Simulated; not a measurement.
Rg I, configuration [Hg] 5f14 6p4 6d10 7s1 7d2 (a chosen configuration; the ground configuration is not known).

Method: scalar-relativistic Kohn-Sham, LDA (Slater exchange, Perdew-Wang correlation), spin-polarised, spherical densities, finite nucleus; open shells are filled with parallel spins first (spin-orbit coupling, left out, can overturn this in heavy ions); Fermi nuclear charge, rms radius 6.05 fm (estimated from 0.836 A^(1/3) + 0.57 fm); computed with a radial shooting solver on a logarithmic mesh with Libxc functionals.

Energy parts (eV):
| part | energy |
|---|---|
| total | -1245052.92 |
| kinetic | 1633830.48 |
| electron-nucleus | -3304643.03 |
| Hartree | 443411.98 |
| exchange-correlation | -17652.35 |

Orbitals (lengths in bohr, moments of r in powers of bohr; r(90%) holds 90 % of the orbital's charge):
orbital,occ.,eigenvalue (eV),r(90%),<1/r>,<r^2>,<r^4>
1s up,1,-187366.4,0.0190,182.5,0.0001454,6.610e-08
1s down,1,-187366.2,0.0190,182.5,0.0001454,6.610e-08
2s up,1,-37980.00,0.0664,43.11,0.002116,8.096e-06
2s down,1,-37979.87,0.0664,43.11,0.002116,8.096e-06
2p up,3,-28747.12,0.0692,30.98,0.002182,9.648e-06
2p down,3,-28746.96,0.0692,30.98,0.002182,9.648e-06
3s up,1,-10160.15,0.161,15.40,0.01376,0.0002880
3s down,1,-10160.02,0.161,15.40,0.01376,0.0002880
3p up,3,-7693.695,0.178,12.12,0.01640,0.0004216
3p down,3,-7693.567,0.178,12.12,0.01640,0.0004216
3d up,5,-6163.087,0.169,10.92,0.01400,0.0003395
3d down,5,-6162.962,0.169,10.92,0.01400,0.0003395
4s up,1,-2892.988,0.334,6.738,0.06151,0.005390
4s down,1,-2892.812,0.334,6.738,0.06151,0.005390
4p up,3,-2094.504,0.376,5.499,0.07754,0.008678
4p down,3,-2094.318,0.376,5.499,0.07754,0.008677
4d up,5,-1512.384,0.397,4.922,0.08364,0.01056
4d down,5,-1512.189,0.397,4.922,0.08363,0.01056
4f up,7,-967.2576,0.390,4.565,0.07580,0.009666
4f down,7,-967.0731,0.390,4.565,0.07579,0.009663
5s up,1,-752.5960,0.648,3.193,0.2378,0.07838
5s down,1,-752.2625,0.648,3.193,0.2378,0.07835
5p up,3,-486.7846,0.754,2.616,0.3188,0.1429
5p down,3,-486.4318,0.754,2.616,0.3186,0.1427
5d up,5,-275.7957,0.868,2.229,0.4112,0.2476
5d down,5,-275.3312,0.867,2.231,0.4104,0.2465
5f up,7,-82.6372,1.10,1.785,0.6144,0.6326
5f down,7,-81.8772,1.09,1.790,0.6108,0.6248
6s up,1,-145.2389,1.33,1.445,0.9945,1.382
6s down,1,-143.8489,1.33,1.448,0.9923,1.378
6p up,3,-74.0703,1.67,1.119,1.549,3.462
6p down,1,-72.4885,1.68,1.118,1.552,3.483
6d up,5,-20.9351,2.45,0.7826,3.104,15.70
6d down,5,-19.5952,2.47,0.7768,3.151,16.24
7s up,1,-19.3709,3.25,0.5635,5.735,48.59
7s down,0,-18.4122,3.26,0.5610,5.771,49.14
7p up,0,-7.5315,4.87,0.3792,12.37,241.2
7p down,0,-6.6499,4.86,0.3792,12.37,242.5
7d up,2,-1.3547,10.1,0.1800,52.27,4399
7d down,0,-0.6468,12.2,0.1576,72.93,9379

The highest occupied level is 7d up at -1.355 eV. The configuration is held as typed, so some empty levels lie below it. The spin density at the nucleus is 1914 e/bohr^3 (1s -14, 2s 8, 3s 6, 4s 0, 5s 1, 6s -75, 7s 1987). The density falls to 0.001 e/bohr^3 at r = 5.27 bohr. Spin moment in Bohr magnetons: 5. Summed over all electrons, <r^2> = 167.6 bohr^2, which gives a Langevin (diamagnetic) susceptibility term of -133 x 10^-6 cm^3/mol. The electron density at the nucleus is 3.678e+07 e/bohr^3 (large components only).

The calculation behind this needed 0.4 s (wall time) on one thread (processor not recorded).
